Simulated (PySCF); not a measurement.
Tc(SiF3)(CO)5, C₅F₃O₅SiTc (singlet state).
SMILES: `[O+]#[C-]->[Tc](<-[C-]#[O+])(<-[C-]#[O+])(<-[C-]#[O+])(<-[C-]#[O+])[Si](F)(F)F`

The closed-shell ground state was solved at several levels (PySCF, density fitting, gas phase). Isolated species at its PBE0-D3(BJ)/def2-SVP geometry, gas phase. Atoms past krypton carry effective core potentials; spin–orbit coupling is left out.

```csv
level,basis functions,HOMO (eV),LUMO (eV),gap (eV),dipole (D)
PBE0/pcSseg-1 (def2-TZVP on Tc),285,-8.71,-2.22,6.49,4.35
B3LYP/def2-SVPD,342,-8.48,-2.52,5.96,4.36
```

Q: What might B3LYP/pcSseg-1 (def2-TZVP on Tc) (285 basis functions) give for the same quantities?

A: HOMO -8.46 eV, LUMO -2.44 eV, gap 6.02 eV, dipole 4.31 D.

Q: Over all these levels, which gives the widest orbital gap and which the narrowest?

A: PBE0/pcSseg-1 (def2-TZVP on Tc) (global hybrid, 25 % exact exchange) has the widest, 6.49 eV, and B3LYP/def2-SVPD (global hybrid, 20 % exact exchange) the narrowest, 5.96 eV. Functional and basis both differ between the two, so the spread mixes both effects.

Q: How far do the dipole and the HOMO energy spread over the levels?

A: The dipole runs from 4.31 to 4.36 D (mean 4.34 D) and the HOMO from -8.71 to -8.46 eV.

Wall-clock times with 15 atoms in the input: B3LYP/pcSseg-1 Tc:def2-TZVP NMR shielding, 39 s; PBE0/pcSseg-1 Tc:def2-TZVP NMR shielding, 56 s; TDDFT B3LYP/def2-SVPD, 6.2 min. They ran on 2 threads of Intel Xeon 6975P-C. Each time covers all that its run computed. The hosts were shared with other jobs, which can slow a run.
